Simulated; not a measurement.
Zn(nPr)2 (C6H14Zn). Charge 0, multiplicity 1. Geometry r2SCAN-D4/def2-SVP.

```xyz
21

C     0.6762    0.2739   -1.8072
C     1.5203    1.5422   -1.9910
C     2.0293    1.7291   -3.4189
C    -0.6736   -0.2769    1.8064
C    -1.5213   -1.5425    1.9913
C    -2.0309   -1.7266    3.4193
Zn    0.0013   -0.0022   -0.0005
H    -0.1810    0.2956   -2.5093
H     1.2704   -0.6122   -2.1070
H     2.3858    1.5258   -1.3019
H     0.9342    2.4346   -1.7006
H     1.1891    1.7940   -4.1306
H     2.6331    2.6456   -3.5263
H     2.6551    0.8752   -3.7284
H    -1.2651    0.6111    2.1060
H     0.1838   -0.3006    2.5081
H    -0.9376   -2.4368    1.7017
H    -2.3867   -1.5244    1.3021
H    -2.6545   -0.8707    3.7278
H    -2.6371   -2.6414    3.5276
H    -1.1909   -1.7929    4.1311
```

Another isomer (singlet) lies 0.32 eV lower at PBE0-D4/def2-TZVP; other spin states weren't run for this one.

Question: Estimate the orbital energies around the gap (eV) with PBE-D4/def2-TZVP, r2SCAN-D4/def2-TZVP, r2SCANh-D4/def2-TZVP, PBE0-D4/def2-SVP, PBE0-D4/def2-TZVP.

Answer: 
| orbital | PBE-D4/def2-TZVP | r2SCAN-D4/def2-TZVP | r2SCANh-D4/def2-TZVP | PBE0-D4/def2-SVP | PBE0-D4/def2-TZVP |
| --- | --- | --- | --- | --- | --- |
| HOMO−9 | -9.20 | -9.54 | -10.07 | -10.65 | -10.66 |
| HOMO−8 | -9.08 | -9.41 | -9.97 | -10.58 | -10.60 |
| HOMO−7 | -8.92 | -9.27 | -9.81 | -10.32 | -10.38 |
| HOMO−6 | -8.71 | -9.06 | -9.62 | -10.16 | -10.22 |
| HOMO−5 | -7.89 | -8.18 | -8.69 | -9.22 | -9.26 |
| HOMO−4 | -7.84 | -8.12 | -8.63 | -9.17 | -9.21 |
| HOMO−3 | -7.57 | -7.87 | -8.37 | -8.89 | -8.94 |
| HOMO−2 | -7.52 | -7.81 | -8.32 | -8.84 | -8.90 |
| HOMO−1 | -6.95 | -7.12 | -7.57 | -8.05 | -8.12 |
| HOMO | -5.49 | -5.69 | -6.09 | -6.52 | -6.58 |
| LUMO | -0.77 | -0.44 | -0.20 | 0.47 | -0.04 |
| LUMO+1 | -0.62 | -0.28 | -0.04 | 1.20 | 0.10 |
| LUMO+2 | -0.43 | 0.01 | 0.24 | 1.64 | 0.29 |
| LUMO+3 | 0.66 | 1.42 | 1.62 | 2.35 | 1.41 |
| LUMO+4 | 1.18 | 1.93 | 2.17 | 2.68 | 1.99 |
| LUMO+5 | 1.60 | 2.38 | 2.60 | 3.31 | 2.40 |

Wall-clock times with 21 atoms in the input: PBE0-D4/def2-SVP single point, 4.1 s; PBE-D4/def2-TZVP single point, 5.5 s; r2SCAN-D4/def2-TZVP single point, 10 s; PBE0-D4/def2-TZVP single point, 11 s; r2SCANh-D4/def2-TZVP single point, 14 s. They ran on 4 threads of Arm Neoverse V2. Launch command: `dft run in.yaml --threads 4 --pin off --events-out ev --progress --plain --max-ram 4787MiB`. The times give a sense of scale, and aren't a controlled comparison. The hosts were shared, and the program was a development build.
